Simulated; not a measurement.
C4H11As, charge -1, doublet, at the geometry of the source list (a state made from the parent by changing its charge; the spin is typed, not shown lowest) (a gas-phase anion, which may not be bound at this level). Base run: PBE0/def2-SV(P).

Here is a job for the program.
Input:
```yaml
crystal:
  periodic: [false, false, false]
  atoms:
    - {symbol: C, position_ang: [-0.08740000, 1.16880000, 0.76160000]}
    - {symbol: C, position_ang: [0.00820000, -0.09490000, -0.08360000]}
    - {symbol: C, position_ang: [-0.10500000, -1.32450000, 0.81330000]}
    - {symbol: C, position_ang: [-1.10940000, -0.10710000, -1.12230000]}
    - {symbol: As, position_ang: [1.77300000, -0.19690000, -1.06620000]}
    - {symbol: H, position_ang: [-1.03760000, 1.20090000, 1.29690000]}
    - {symbol: H, position_ang: [-0.02260000, 2.05890000, 0.13380000]}
    - {symbol: H, position_ang: [0.71770000, 1.20280000, 1.49660000]}
    - {symbol: H, position_ang: [-0.02570000, -2.24060000, 0.22260000]}
    - {symbol: H, position_ang: [-1.05540000, -1.33510000, 1.34390000]}
    - {symbol: H, position_ang: [0.69840000, -1.32720000, 1.55240000]}
    - {symbol: H, position_ang: [-1.06060000, -1.01630000, -1.72710000]}
    - {symbol: H, position_ang: [-1.01950000, 0.75420000, -1.78950000]}
    - {symbol: H, position_ang: [-2.08880000, -0.06700000, -0.64170000]}
    - {symbol: H, position_ang: [1.81890000, 1.27520000, -1.36110000]}
    - {symbol: H, position_ang: [2.59580000, 0.04890000, 0.17040000]}
basis:
  gaussian:
    orbitals: def2-SV_P_.json
hamiltonian:
  xc: pbe0
total_charge: -1
magnetization: {spin_polarized: true, initial_magnetization: 1}
```
The basis file holds def2-SV(P) in the JSON format of the Basis Set Exchange.

The base run was repeated with changes; each row names its change, and settings that it needs were set with it.

| change | basis functions | E (Eh) |
|---|---|---|
| base | 110 | -2393.94758 |
| basis = jorge-DZP-DKH; relativity = spin-free X2C; nucleus = Gaussian | 158 | -2419.19820 |
| basis = jorge-DZP-DKH; relativity = spin-free X2C | 158 | -2419.21199 |
| basis = x2c-SVPall; relativity = none | 143 | -2383.80911 |
| basis = x2c-SVPall; relativity = spin-free X2C | 143 | -2418.82203 |
| basis = cc-pVDZ-DK; relativity = spin-free X2C | 138 | -2419.23579 |
| basis = cc-pVDZ-DK; relativity = spin-free X2C; nucleus = Gaussian | 138 | -2419.22230 |
| basis = jorge-DZP-DKH; relativity = none | 158 | -2388.57531 |
| basis = cc-pVDZ-DK; relativity = none | 138 | -2380.24825 |
| basis = x2c-SVPall; relativity = spin-free X2C; nucleus = Gaussian | 143 | -2418.81006 |

Absolute energies of different levels of theory aren't comparable as measures of quality.

The program warned in this series: the basis is contracted for relativity, which the run leaves out.

A gas-phase anion may not be bound at this level; its values then depend on the basis.

Basis sets contracted for a relativistic Hamiltonian are a mismatch without it, so the rows without relativity aren't non-relativistic limits. No row has spin-orbit coupling; sets with core potentials leave out the core electrons.
